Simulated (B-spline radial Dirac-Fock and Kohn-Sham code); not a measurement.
# Core and valence levels of At⁹⁺

System: At⁹⁺ in the configuration [Xe] 4f14 5d8; nuclear rms radius 5.5391 fm (A = 210).

Input of the calculation (task.json; shells as n, l, electrons):

```json
{"items": [{
  "Z": 85,
  "q": 9,
  "cfg": [[1, 0, 2], [2, 0, 2], [2, 1, 6], [3, 0, 2], [3, 1, 6], [3, 2, 10], [4, 0, 2], [4, 1, 6], [4, 2, 10], [4, 3, 14], [5, 0, 2], [5, 1, 6], [5, 2, 8]],
  "A": 210,
  "rrms": 5.5391,
  "do": ["binding"]
}]}
```

Launch: `python xray_run.py task.json out`

These are calculated numbers from a radial atomic solver; the model is ΔSCF Dirac-Fock with Breit, self-energy and vacuum polarisation, finite nucleus, configuration average. Correlation energy is missing from these numbers. Energies are counted from the vacuum level. Subshells whose hole state is unreliable or did not converge are left out.

All terms are in eV, carry their sign (relaxation lowers the binding energy) and add up to the binding energy; ⟨r⟩ is the mean radius of the orbital in the initial state.

| subshell | −ε (Koopmans) | relaxation | Gaunt | retardation | self-energy | vacuum polarisation | binding energy | ⟨r⟩ (bohr) |
| --- | --- | --- | --- | --- | --- | --- | --- | --- |
| K | 96519.8 | -93.39 | -403.35 | 38.27 | -249.54 | 55.88 | 95867.7 | 0.015 |
| L1 | 17763.5 | -54.34 | -46.96 | 3.51 | -38.75 | 8.26 | 17635.2 | 0.064 |
| L2 | 17057.4 | -59.59 | -79.97 | 8.09 | -2.03 | 0.70 | 16924.6 | 0.052 |
| L3 | 14453.7 | -54.89 | -52.58 | 11.96 | -3.36 | -0.26 | 14354.5 | 0.061 |
| M1 | 4510.0 | -28.80 | -8.91 | 0.63 | -9.06 | 1.90 | 4465.8 | 0.165 |
| M2 | 4192.1 | -30.17 | -15.41 | 1.32 | -0.69 | 0.18 | 4147.3 | 0.156 |
| M3 | 3598.1 | -27.59 | -9.72 | 2.34 | -0.87 | -0.08 | 3562.1 | 0.173 |
| N1 | 1204.5 | -10.64 | -1.93 | 0.14 | -2.33 | 0.49 | 1190.2 | 0.363 |
| N2 | 1064.1 | -10.68 | -3.42 | 0.29 | -0.14 | 0.04 | 1050.2 | 0.363 |
| N3 | 913.7 | -9.30 | -1.94 | 0.54 | -0.19 | -0.02 | 902.8 | 0.397 |
| N6 | 359.1 | -9.25 | 0.16 | -0.07 | 0.13 | -0.02 | 350.1 | 0.412 |
| N7 | 352.5 | -9.02 | 0.36 | -0.07 | 0.10 | -0.02 | 343.8 | 0.418 |
| O1 | 340.3 | -2.00 | -0.39 | 0.02 | -0.52 | 0.11 | 337.6 | 0.789 |
| O2 | 287.0 | -1.82 | -0.65 | 0.05 | -0.02 | 0.01 | 284.6 | 0.829 |
| O3 | 255.1 | -1.44 | -0.34 | 0.10 | -0.03 | -0.01 | 253.4 | 0.900 |
| O4,5 | 173.4 | -1.01 | -0.06 | 0.01 | 0.03 | 0.00 | 172.4 | 1.052 |

For the deepest level, K (1s), the Breit terms make up -0.381 % of the binding energy, QED -0.202 % and orbital relaxation -0.097 %.

Spin-orbit splittings: 2p 2570.1 eV, 3p 585.2 eV, 4p 147.4 eV, 4f 6.28 eV, 5p 31.15 eV.

Going to the tabulated ground configuration of the next ion removes an electron from O4,5 (5d), computed at 172.4 eV. NIST lists 169 ± 2.2 eV as the ionisation energy of this species (theoretical), -3.40 eV from the computed value. Where a p, d or f shell is open in either ion the computed value averages over both j values and all terms, while the table refers to the lowest levels; that difference holds spin-orbit splitting (largest in heavy or highly charged ions), term energies where several electrons share open shells, and correlation, and it can reach 10 % or more.
